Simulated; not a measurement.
Species: neutral caesium. Configuration: [Xe] 6s1. Method: scalar-relativistic Kohn-Sham, AM05, spin-unpolarised, spherical densities, point nucleus; computed with a radial shooting solver on a logarithmic mesh with Libxc functionals.

Local quantities along the radius. ELF = 1/(1 + alpha^2) is the electron localisation function; alpha = (tau - tau_W)/tau_unif compares the Pauli kinetic energy density with that of the uniform gas. tau is taken from the large components.

r (bohr)	ELF	alpha
0.001757	0.999	0.02463
0.002439	0.999	0.02665
0.003386	0.999	0.03044
0.0047	0.999	0.03724
0.006524	0.998	0.04983
0.008985	0.995	0.07404
0.01247	0.984	0.1288
0.01731	0.933	0.2672
0.02404	0.711	0.6369
0.03337	0.369	1.307
0.04632	0.377	1.285
0.0643	0.665	0.7105
0.08926	0.734	0.6018
0.1239	0.433	1.145
0.172	0.398	1.230
0.2388	0.733	0.6034
0.3315	0.614	0.7924
0.4565	0.198	2.011
0.6337	0.713	0.6352
0.8797	0.661	0.7158
1.221	0.272	1.637
1.695	0.630	0.7662
2.353	0.767	0.5514
3.267	0.248	1.740
4.535	0.079	3.418
6.295	0.816	0.4757
8.739	0.999	0.03704
12.13	1.000	0.002279
16.84	1.000	0.00007707

On this mesh the ELF has minima near r = 0.039, 0.15, 0.46, 1.2, 4.5 bohr, which separate the shells, and maxima near 0.075 (0.74), 0.28 (0.76), 0.75 (0.76), 2.0 (0.78).

Run time: the calculation behind this took 0.19 s (wall time) on one thread of Arm Neoverse N1. The host was shared with other jobs, which can slow a run.
